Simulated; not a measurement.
Input (B2GP-PLYP/def2-TZVPD):

Input:
```yaml
crystal:
  periodic: [false, false, false]
  atoms:
    - {symbol: As, position_ang: [0.01441546, 0.01990738, 0.05382047]}
    - {symbol: H, position_ang: [-0.74881584, -1.03350634, -0.75816386]}
    - {symbol: H, position_ang: [-1.19082544, 1.15022297, -0.50923401]}
    - {symbol: H, position_ang: [1.46393108, -0.77366026, -0.50867770]}
basis:
  gaussian:
    orbitals: def2-TZVPD
hamiltonian:
  xc: {name: B2GP-PLYP}
total_charge: -1
magnetization: {spin_polarized: true, initial_magnetization: 1}
correlation: {electrons: outside_noble_gas}
```

Output:

```
WARN dft: RAYON_NUM_THREADS=1 ignored (pool sized by the plan → 1); use --threads N
Functional definition: B2GP-PLYP
integrals: 0.04 GiB planned
577 factors; integrals over basis functions are off by at most 9.0e-4 eV
mean field: 0.31 GiB planned
mean field evaluation 1: about -60870.0932 eV, gradient 1.2e1 eV
mean field evaluation 2: about -60870.1016 eV, gradient 1.2e1 eV
mean field evaluation 4: about -60870.7882 eV, gradient 1.1e0 eV
mean field evaluation 8: about -60870.8119 eV, gradient 9.3e-2 eV
mean field evaluation 16: about -60870.8125 eV, gradient 4.6e-4 eV
mean field -60870.81246265 eV, -2236.9610982840 hartree, gradient 3.6e-6 eV, S^2 0.765569; 0 other end points of the search recorded, 0 dependent functions left out
14 core orbitals not correlated
reference -60870.81256838 eV, -2236.9611021692 hartree; 5, 4 occupied and 62, 63 virtual orbitals, 577 factors
second order -5.37580957 eV of doubles, -0.00000000 eV of singles
Total energy: -60872.74785982 eV, -2237.0322228181 hartree
```
